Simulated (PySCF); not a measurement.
BrCs, triplet, at the geometry of the source list (a higher spin typed on purpose: for a closed-shell molecule this is an excited state) (core potentials on Cs). Base run: PySCF with DF-PBE0/def2-TZVPD.

The PySCF input:
```python
from pyscf import gto, scf, dft
import numpy

mol = gto.Mole()
mol.atom = '''
    Cs   -1.025200   -0.718300   -0.872300
    Br    1.025200    0.718300    0.872300
'''
mol.basis = 'def2-tzvpd'
mol.ecp = {'Cs': 'def2-tzvpd'}
mol.charge = 0
mol.spin = 2
mol.verbose = 4
mol.build()
print('smallest overlap eigenvalue', numpy.linalg.eigvalsh(mol.intor('int1e_ovlp'))[0])

mf = dft.UKS(mol)
mf.xc = 'pbe0'
mf = mf.density_fit(auxbasis='def2-universal-jkfit')
mf.kernel()
```

Variants of this job, named by their change:

```csv
change,ΔE vs base (mEh),basis functions,orbitals kept,dipole (D),SCF cycles,outcome
base,0.000,89,89,1.13,11,converged
remove_linear_dep_ threshold = 1e-5,0.000,89,89,1.13,11,converged
remove_linear_dep_ threshold = 1e-3,0.000,89,89,1.13,11,converged
remove_linear_dep_ threshold = 1e-8,0.000,89,89,1.13,11,converged
remove_linear_dep_ threshold = 1e-6,0.000,89,89,1.13,11,converged
remove_linear_dep_ threshold = 1e-4,0.000,89,89,1.13,11,converged
cart = on,-4.065,100,100,1.13,11,converged
remove_linear_dep_ threshold = 1e-2,-,89,-,-,50,not converged
```

Open shells are given as the SCF converged; they aren't shown to be the lowest states, and a large step between rows can be another state.
